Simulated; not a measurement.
Question: Neutral americium: order these configurations by energy. Calculated with a radial shooting solver on a logarithmic mesh with Libxc functionals: scalar-relativistic Kohn-Sham, BLYP, spin-polarised, spherical densities, finite nucleus; Fermi nuclear charge, rms radius of each element as measured or else 0.836 A^(1/3) + 0.57 fm. Open shells are filled with parallel spins first. [Rn] 5f6 6d1 7s2; [Rn] 5f6 7s2 7p1; [Rn] 5f7 6d1 7s1; [Rn] 5f7 7s1 7p1; [Rn] 5f7 7s2.

Answer: From the lowest, in eV above it: [Rn] 5f7 7s2 0.000; [Rn] 5f7 6d1 7s1 1.987; [Rn] 5f7 7s1 7p1 2.508; [Rn] 5f6 6d1 7s2 3.361; [Rn] 5f6 7s2 7p1 5.032.

Run times: 5 timed runs behind this took 0.51 to 5.4 s of wall time each (median 0.54 s), on one thread (processor not recorded).
